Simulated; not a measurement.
Values are calculated unless marked as measured or tabulated.
Pm+, 60 electrons, occupied as [Xe] 4f5 6s1.

Level of theory: Dirac Kohn-Sham, BP86, spin-unpolarised, spherical densities, point nucleus; open shells are shared between the two j in proportion to 2j + 1 (a radial shooting solver on a logarithmic mesh with Libxc functionals).

Energy parts (eV):
| part | energy |
|---|---|
| total | -272886.84 |
| kinetic | 295113.53 |
| electron-nucleus | -667311.84 |
| Hartree | 105598.66 |
| exchange-correlation | -6287.18 |

Orbitals (lengths in bohr, moments of r in powers of bohr):
\begin{tabular}{lrrrr}
orbital & occ. & eigenvalue (eV) & <r^2> & small-component weight \\ \hline
1s1/2 & 2 & -44994.24 & 0.0007315 & 5.13e-02 \\
2s1/2 & 2 & -7317.008 & 0.01150 & 1.12e-02 \\
2p1/2 & 2 & -6929.184 & 0.008388 & 1.13e-02 \\
2p3/2 & 4 & -6368.700 & 0.009635 & 1.05e-02 \\
3s1/2 & 2 & -1600.383 & 0.07744 & 3.51e-03 \\
3p1/2 & 2 & -1434.158 & 0.07254 & 3.45e-03 \\
3p3/2 & 4 & -1321.466 & 0.07982 & 3.24e-03 \\
3d3/2 & 4 & -1032.653 & 0.06447 & 3.12e-03 \\
3d5/2 & 6 & -1008.236 & 0.06652 & 3.06e-03 \\
4s1/2 & 2 & -323.0436 & 0.3968 & 1.10e-03 \\
4p1/2 & 2 & -259.8197 & 0.4209 & 1.03e-03 \\
4p3/2 & 4 & -235.2193 & 0.4611 & 9.54e-04 \\
4d3/2 & 4 & -131.2856 & 0.5410 & 7.97e-04 \\
4d5/2 & 6 & -126.9153 & 0.5572 & 7.78e-04 \\
5s1/2 & 2 & -48.0097 & 2.335 & 2.30e-04 \\
5p1/2 & 2 & -31.1333 & 3.006 & 1.80e-04 \\
5p3/2 & 4 & -27.8504 & 3.363 & 1.62e-04 \\
4f5/2 & 2.14286 & -8.5546 & 1.502 & 4.05e-04 \\
6s1/2 & 1 & -8.4996 & 17.40 & 3.19e-05 \\
4f7/2 & 2.85714 & -8.0831 & 1.569 & 3.97e-04 \\
5d3/2 & 0 & -7.5540 & 9.437 & 6.09e-05 \\
5d5/2 & 0 & -7.3351 & 9.868 & 5.81e-05 \\
6p1/2 & 0 & -5.6284 & 26.01 & 2.15e-05 \\
6p3/2 & 0 & -5.3103 & 28.29 & 2.01e-05 \\
\end{tabular}

The highest occupied level is 4f7/2 at -8.083 eV. Summed over all electrons, <r^2> = 59.58 bohr^2, which gives a Langevin (diamagnetic) susceptibility term of -47.2 x 10^-6 cm^3/mol. For comparison, the ionisation energy in NIST's Atomic Spectra Database is 10.94 eV (semi-empirical). In exact Kohn-Sham theory the highest level is minus the ionisation energy, but local and semilocal functionals leave it too shallow, through self-interaction and a potential that decays too fast; potentials with the right tail come closer. The density falls to 0.001 e/bohr^3 at r = 4.57 bohr.

Beside tabulated values, note that spin-unpolarised runs miss the spin-polarisation part of the exchange energy of open shells.

The calculation behind this took 0.23 s (wall time) on one thread (processor not recorded).
